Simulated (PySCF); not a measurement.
C₂H₅Cd (SMILES C[CH2][Cd]), doublet, geometry from GFN2-xTB (such geometries of metal compounds can be far from the true shape) (the spin is typed, not shown lowest) (core potentials on Cd); B3LYP/def2-SVP (PySCF).

This input is right and runs as meant.

The PySCF input:
```python
from pyscf import gto, scf, dft

mol = gto.Mole()
mol.atom = '''
Cd
C  1 2.475273
C  2 1.515785 1 102.864367
H  2 1.092677 3 111.678229 1 117.869765
H  2 1.092677 4 110.468231 3 -124.936394
H  3 1.095129 2 110.990853 5 -57.382827
H  3 1.095129 6 108.680251 2 122.326165
H  3 1.097172 7 107.090232 6 -115.372393
'''
mol.basis = 'def2-svp'
mol.ecp = {'Cd': 'def2-svp'}
mol.spin = 1
mol.verbose = 4
mol.build()

mf = dft.UKS(mol)
mf.xc = 'b3lyp'
mf.kernel()
mf.analyze()
```

It converges to -246.90687 Eh.

Edit:
```diff
 mf = dft.UKS(mol)
-mf.xc = 'b3lyp'
+mf.xc_code = 'b3lyp'
 mf.kernel()
```

**Question.** What happens when this is run?

**Answer.** The functional was set on a name that is no attribute, so the default LDA ran. The run ends without an error, but with the wrong result: -245.79026 Eh against -246.90687 Eh for the correct input (700.7 kcal/mol). Signs: functional in use LDA,VWN in place of b3lyp; <S^2> 0.75 in place of 0.76.

Edit:
```diff
 mol.ecp = {'Cd': 'def2-svp'}
-mol.spin = 1
+mol.spin = 2
 mol.build()
```

**Question.** What does the program do after this edit?

**Answer.** spin was given the multiplicity 2S+1, but PySCF reads 2S. The program stops before any SCF cycle: `RuntimeError: Electron number 37 and spin 2 are not consistent`.

Edit:
```diff
 mf.xc = 'b3lyp'
+mf.max_cycle = 3
 mf.kernel()
```

**Question.** What does the program do after this edit?

**Answer.** max_cycle is too small for the SCF. The run doesn't converge: `SCF not converged.`.

Edit:
```diff
 mf.xc = 'b3lyp'
+mf.disp = 'd3-bj'
 mf.kernel()
```

**Question.** What happens when this is run?

**Answer.** The dispersion key is misspelt. The program stops before any SCF cycle: `ValueError: Unknown dispersion version d3-bj.`.
